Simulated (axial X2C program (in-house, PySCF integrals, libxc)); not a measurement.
Spin–orbit effects down a group: molecules with H, MP2

All values come from calculations with an in-house all-electron X2C program for linear molecules (integrals from PySCF), spin-free (one-electron X2C) or two-component (2c: spin–orbit coupling with atomic mean-field Coulomb and Gaunt terms, which also bring small scalar terms), in Dyall basis sets with cores contracted in-house; open shells are unrestricted.

Basis sets: Ba dyall-cv3z, Ca dyall-cv3z, H dyall-v3z, Mg dyall-cv3z, Ra dyall-cv3z, Sr dyall-v3z. Frozen shells (counts by l): MgH Mg 2s1p, H none, 3 electrons correlated; CaH Ca 2s1p, H none, 11 electrons correlated; SrH Sr 3s2p1d, H none, 11 electrons correlated; BaH Ba 4s3p2d, H none, 11 electrons correlated; RaH Ra 5s4p3d1f, H none, 11 electrons correlated. Where the outer core of a metal is frozen, bonds come out longer and ionisation energies lower. Frozen cores can differ along the series, which adds to the trend.

| molecule | spin-free state | Re (Å) | ωe (cm⁻¹) | De (eV) | 2c state | Re 2c (Å) | ωe 2c (cm⁻¹) | De 2c (eV) |
| --- | --- | --- | --- | --- | --- | --- | --- | --- |
| MgH | M_S = 1/2, Λ = 0 | 1.726 | 1557.7 | 1.38 | Ω = 1/2 | 1.726 | 1557.5 | 1.38 |
| CaH | M_S = 1/2, Λ = 0 | 2.002 | 1326.9 | 1.57 | Ω = 1/2 | 2.002 | 1326.9 | 1.57 |
| SrH | M_S = 1/2, Λ = 0 | 2.140 | 1234.8 | 1.52 | Ω = 1/2 | 2.140 | 1234.9 | 1.52 |
| BaH | M_S = 1/2, Λ = 0 | 2.235 | 1177.0 | 1.81 | Ω = 1/2 | 2.234 | 1178.0 | 1.81 |
| RaH | M_S = 1/2, Λ = 0 | 2.337 | 1123.5 | 1.40 | Ω = 1/2 | 2.329 | 1131.7 | 1.43 |

Task: Work out the shifts from the spin-free to the two-component result.

Result: 

| molecule | 2c state | ΔRe (Å) | Δωe (cm⁻¹) | ΔDe (eV) |
| --- | --- | --- | --- | --- |
| MgH | Ω = 1/2 | 0.000 | -0.2 | 0.00 |
| CaH | Ω = 1/2 | 0.000 | 0.0 | 0.00 |
| SrH | Ω = 1/2 | 0.000 | 0.1 | 0.00 |
| BaH | Ω = 1/2 | -0.001 | 1.0 | 0.00 |
| RaH | Ω = 1/2 | -0.008 | 8.2 | 0.03 |

Shifts of one unit in the last digit are rounding.

Each entry is the lowest single determinant of a limited PBE0 search at one distance. De goes to single-determinant-based atoms at the same level (for ions the charge split of lowest energy) and is withheld (n/a) where an atom does not fit its ground term or J level. Main or longest-lived isotopes.

Cost: 10 timed runs behind this (inputs of 2 atoms) took 0.47 to 8 s of wall time each (median 2.6 s), on one thread of various AMD EPYC and Arm Neoverse processors. The hosts were shared with other jobs.
